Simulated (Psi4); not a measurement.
CH₃OS, charge -1, singlet, geometry from GFN2-xTB (a state made from the parent by changing its charge) (a gas-phase anion, which may not be bound at this level); Psi4 with MP2/aug-cc-pVDZ.

Psi4 was given this input:
```
memory 2 GB

molecule mol {
-1 1
C    -1.428612    0.330961    0.086486
S     0.217710   -0.492669   -0.169667
O     1.290266    0.557391    0.224898
H    -1.540656    0.620627    1.130924
H    -2.188464   -0.397162   -0.187455
H    -1.504687    1.214335   -0.546896
}

set {
  basis aug-cc-pvdz
  reference rhf
}

energy('mp2')
print_variables()
```

It wrote (shortened):

```
    SCF Algorithm Type (re)set to DF.

   => Loading Basis Set <=

    Name: AUG-CC-PVDZ
    Role: ORBITAL
    Keyword: BASIS

         ---------------------------------------------------------
                                   SCF
               by Justin Turney, Rob Parrish, Andy Simmonett
                          and Daniel G. A. Smith
                              RHF Reference
         ---------------------------------------------------------

  ==> Geometry <==

    Molecular point group: c1
    Full point group: C1

    Geometry (in Angstrom), charge = -1, multiplicity = 1:

       Center              X                  Y                   Z               Mass
    ------------   -----------------  -----------------  -----------------  -----------------
         C           -1.510850299898     0.353434943314     0.092675395820    12.000000000000
         S            0.135471700102    -0.470195056686    -0.163477604180    31.972071174400
         O            1.208027700102     0.579864943314     0.231087395820    15.994914619570
         H           -1.622894299898     0.643100943314     1.137113395820     1.007825032230
         H           -2.270702299898    -0.374688056686    -0.181265604180     1.007825032230
         H           -1.586925299898     1.236808943314    -0.540706604180     1.007825032230

  Running in c1 symmetry.

  Rotational constants: A =      0.86723  B =      0.26608  C =      0.21178 [cm^-1]
  Rotational constants: A =  25999.01101  B =   7976.78940  C =   6348.90857 [MHz]
  Nuclear repulsion =  104.341570324746598

  Charge       = -1
  Multiplicity = 1
  Electrons    = 34
  Nalpha       = 17
  Nbeta        = 17

  ==> Algorithm <==

  SCF Algorithm Type is DF.
  DIIS enabled.
  MOM disabled.
  Fractional occupation disabled.
  Guess Type is SAD.
  Energy threshold   = 1.00e-08
  Density threshold  = 1.00e-08
  Integral threshold = 1.00e-12

  ==> Primary Basis <==

  Basis Set: AUG-CC-PVDZ
    Blend: AUG-CC-PVDZ
    Number of shells: 44
    Number of basis functions: 100
    Number of Cartesian functions: 106
    Spherical Harmonics?: true
    Max angular momentum: 2

   => Loading Basis Set <=

    Name: (AUG-CC-PVDZ AUX)
    Role: JKFIT
    Keyword: DF_BASIS_SCF

  ==> Integral Setup <==

  SCF_SUBTYPE=INCORE selected. In-core MEM_DF algorithm will be used.
  Using in-core AOs.

  ==> MemDFJK: Density-Fitted J/K Matrices <==

    J tasked:                   Yes
    K tasked:                   Yes
    wK tasked:                   No
    Algorithm:                 Core
    Schwarz Cutoff:           1E-12
    Mask sparsity (%):       0.0000
    Fitting Condition:        1E-10

   => Auxiliary Basis Set <=

  Basis Set: (AUG-CC-PVDZ AUX)
    Blend: AUG-CC-PVDZ-JKFIT
    Number of shells: 132
    Number of basis functions: 396
    Number of Cartesian functions: 457
    Spherical Harmonics?: true
    Max angular momentum: 3

  Minimum eigenvalue in the overlap matrix is 6.3409554580E-04.
  Reciprocal condition number of the overlap matrix is 7.0261494107E-05.
    Using symmetric orthogonalization.

  ==> Pre-Iterations <==

  SCF Guess: Superposition of Atomic Densities via on-the-fly atomic UHF (no occupation information).

   -------------------------
    Irrep   Nso     Nmo
   -------------------------
     A        100     100
   -------------------------
    Total     100     100
   -------------------------

  ==> Iterations <==

                           Total Energy        Delta E     RMS |[F,P]|

   @DF-RHF iter SAD:  -511.21583007839212   -5.11216e+02   0.00000e+00
   @DF-RHF iter   1:  -511.80167866562266   -5.85849e-01   5.72436e-03 DIIS/ADIIS
   @DF-RHF iter   2:  -511.88887601200554   -8.71973e-02   4.56266e-03 DIIS/ADIIS
   @DF-RHF iter   3:  -511.97206672920572   -8.31907e-02   6.66489e-04 DIIS/ADIIS
   @DF-RHF iter   4:  -511.97473635714800   -2.66963e-03   2.11678e-04 DIIS/ADIIS
   @DF-RHF iter   5:  -511.97516184058475   -4.25483e-04   4.86511e-05 DIIS
   @DF-RHF iter   6:  -511.97518994790119   -2.81073e-05   1.18583e-05 DIIS
   @DF-RHF iter   7:  -511.97519282201921   -2.87412e-06   3.77054e-06 DIIS
   @DF-RHF iter   8:  -511.97519316158747   -3.39568e-07   1.43086e-06 DIIS
   @DF-RHF iter   9:  -511.97519320827882   -4.66914e-08   4.23181e-07 DIIS
   @DF-RHF iter  10:  -511.97519321255356   -4.27474e-09   1.19980e-07 DIIS
   @DF-RHF iter  11:  -511.97519321288422   -3.30658e-10   2.71952e-08 DIIS
   @DF-RHF iter  12:  -511.97519321289872   -1.44951e-11   7.23966e-09 DIIS
  Energy and wave function converged.

  ==> Post-Iterations <==

    Orbital Energies [Eh]
    ---------------------

    Doubly Occupied:

[...]
    Virtual:

[...]
    Final Occupation by Irrep:
              A
    DOCC [    17 ]
    NA   [    17 ]
    NB   [    17 ]

  @DF-RHF Final Energy:  -511.97519321289872

   => Energetics <=

    Nuclear Repulsion Energy =            104.3415703247465984
    One-Electron Energy =                -921.5639233029407933
    Two-Electron Energy =                 305.2471597652954642
    Total Energy =                       -511.9751932128987164

Computation Completed

Properties will be evaluated at   0.000000,   0.000000,   0.000000 [a0]

Properties computed using the SCF density matrix

 Multipole Moments:

 ------------------------------------------------------------------------------------
     Multipole            Electronic (a.u.)      Nuclear  (a.u.)        Total (a.u.)
 ------------------------------------------------------------------------------------

 L = 1.  Multiply by 2.5417464519 to convert [e a0] to [Debye]
 Dipole X            :          3.6849224           -5.1284425           -1.4435201
 Dipole Y            :         -1.5674526            1.4014778           -0.1659748
 Dipole Z            :         -0.4756567            0.3859786           -0.0896781
 Magnitude           :                                                    1.4557953

 ------------------------------------------------------------------------------------

  //>>>>>>>>>>>>>>>>>>>>>>>>>>>>>>>>>>>//
  //               DFMP2               //
  //<<<<<<<<<<<<<<<<<<<<<<<<<<<<<<<<<<<//

   => Loading Basis Set <=

    Name: (AUG-CC-PVDZ AUX)
    Role: RIFIT
    Keyword: DF_BASIS_MP2

	 --------------------------------------------------------
	                          DF-MP2
	      2nd-Order Density-Fitted Moller-Plesset Theory

	        Rob Parrish, Justin Turney, Andy Simmonett,
	           Ed Hohenstein, and C. David Sherrill
	 --------------------------------------------------------

   => Auxiliary Basis Set <=

  Basis Set: (AUG-CC-PVDZ AUX)
    Blend: AUG-CC-PVDZ-RI
    Number of shells: 99
    Number of basis functions: 305
    Number of Cartesian functions: 357
    Spherical Harmonics?: true
    Max angular momentum: 3

	 --------------------------------------------------------
	                 NBF =   100, NAUX =   305
	 --------------------------------------------------------
	   CLASS    FOCC     OCC    AOCC    AVIR     VIR    FVIR
	   PAIRS       0      17      17      83      83       0
	 --------------------------------------------------------

	-----------------------------------------------------------
	 ==================> DF-MP2 Energies <====================
	-----------------------------------------------------------
	 Reference Energy          =    -511.9751932128987164 [Eh]
	 Singles Energy            =      -0.0000000000000000 [Eh]
	 Same-Spin Energy          =      -0.1370499525101778 [Eh]
	 Opposite-Spin Energy      =      -0.3915002167488080 [Eh]
	 Correlation Energy        =      -0.5285501692589858 [Eh]
	 Total Energy              =    -512.5037433821577224 [Eh]
	-----------------------------------------------------------
	 ================> DF-SCS-MP2 Energies <==================
	-----------------------------------------------------------
	 SCS Same-Spin Scale       =       0.3333333333333333 [-]
	 SCS Opposite-Spin Scale   =       1.2000000000000000 [-]
	 SCS Same-Spin Energy      =      -0.0456833175033926 [Eh]
	 SCS Opposite-Spin Energy  =      -0.4698002600985696 [Eh]
	 SCS Correlation Energy    =      -0.5154835776019622 [Eh]
	 SCS Total Energy          =    -512.4906767905006291 [Eh]
	-----------------------------------------------------------

  Variable Map:
  ----------------------------------------------------------------------------
[...]
  Array Variable Map:
  ----------------------------------------------------------------------------
[...]
[...]
```
